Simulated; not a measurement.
An input meant for the cluster Zn2SF2 (charge 0, singlet; atoms displaced at random, 0.03 Å in each coordinate).

```yaml
crystal:
  periodic: [false, false, false]
  atoms:
    - {symbol: Zn, position_ang: [1.103470, -1.094451, -0.275842]}
    - {symbol: Zn, position_ang: [-1.135636, 1.118252, -0.081957]}
    - {symbol: S, position_ang: [-0.217822, 0.000150, -1.604921]}
    - {symbol: F, position_ang: [2.220078, -2.036514, 0.751935]}
    - {symbol: F, position_ang: [-1.925788, 2.092088, 1.144509]}
basis:
  gaussian: {orbitals: "6-31G*"}
magnetization: {spin_polarized: true, initial_magnetization: 0}
hamiltonian: {xc: {name: PBE1PBE}, dispersion: d3bjatm}
scf: {omitted_lower_state_checks: [starts]}
output: {forces: true}
```

```sh
$ dft run in.yaml --threads 4 --pin off --events-out ev --progress --plain --max-ram 3916MiB
```

Shortened log:

```
Error: YAML parse error: error: line 12 column 19: hamiltonian.xc: no functional is named "PBE1PBE"; the names, which are not case-sensitive, are SVWN5, SPW92, PBE, PBE0, PBEsol, revPBE, revPBE0, RPBE, rPW86-PBE, HSE06, wPBEh, LC-wPBE, HISS, HF, BLYP, B3LYP, B3LYP5, BHLYP, CAM-B3LYP, r2SCAN, r2SCANh, r2SCAN0, r2SCAN50, B97, wB97, wB97X, wB97X-V, B97M-V, wB97M-V, B2PLYP, B2GP-PLYP, PBE0-DH, PBE-QIDH
10 |   gaussian: {orbitals: "6-31G*"}
11 | magnetization: {spin_polarized: true, initial_magnetization: 0}
12 | hamiltonian: {xc: {name: PBE1PBE}, dispersion: d3bjatm}
13 | scf: {omitted_lower_state_checks: [starts]}
14 | output: {forces: true}
```

In this input the method's name isn't one that the program takes here. The program refused the input.

Run time: the run behind this (5 atoms in its input) lasted 0.05 s of wall time on 4 threads of Intel Xeon 6975P-C. The host was shared with other jobs. The program was a development build.
